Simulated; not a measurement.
Species: the bromine ion Br3+. Configuration: [Ar] 3d10 4s2 5s2 (not the ground configuration).

Method: Dirac Kohn-Sham, PBE, spin-unpolarised, spherical densities, finite nucleus; Fermi nuclear charge, rms radius 4.1629 fm; computed with a radial shooting solver on a logarithmic mesh with Libxc functionals.

Energy parts (eV):
| part | energy |
|---|---|
| total | -70814.644 |
| kinetic | 72620.338 |
| electron-nucleus | -169458.731 |
| Hartree | 28489.993 |
| exchange-correlation | -2466.244 |

Orbitals (lengths in bohr, moments of r in powers of bohr; r(max) is where P^2 peaks; r(90%) holds 90 % of the orbital's charge):
orbital  occ.  eigenvalue (eV)     <r^2>      <r>   r(max)  r(90%)
1s1/2       2        -13366.66  0.002461  0.04275  0.02791  0.0764
2s1/2       2        -1784.524   0.04229   0.1892   0.1593   0.293
2p1/2       2        -1612.335   0.03250   0.1627   0.1252   0.266
2p3/2       4        -1564.808   0.03395   0.1666   0.1284   0.272
3s1/2       2        -289.4300    0.3487   0.5506   0.4840   0.820
3p1/2       2        -229.4891    0.3618   0.5558   0.4751   0.849
3p3/2       4        -222.6309    0.3752   0.5662   0.4838   0.864
3d3/2       4        -118.5791    0.4174   0.5819   0.4287   0.956
3d5/2       6        -117.4807    0.4229   0.5857   0.4314   0.962
4s1/2       2         -63.1162     2.501    1.488    1.333    2.16
5s1/2       2         -23.7866     11.83    3.259    3.125    4.58

The highest occupied level is 5s1/2 at -23.787 eV. The density falls to 0.001 e/bohr^3 at r = 4.65 bohr. Summed over all electrons, <r^2> = 36.08 bohr^2, which gives a Langevin (diamagnetic) susceptibility term of -28.6 x 10^-6 cm^3/mol.

Run time: the run behind this needed 0.12 s (wall time) on one thread of Arm Neoverse N1. The host was shared with other jobs, which can slow a run.
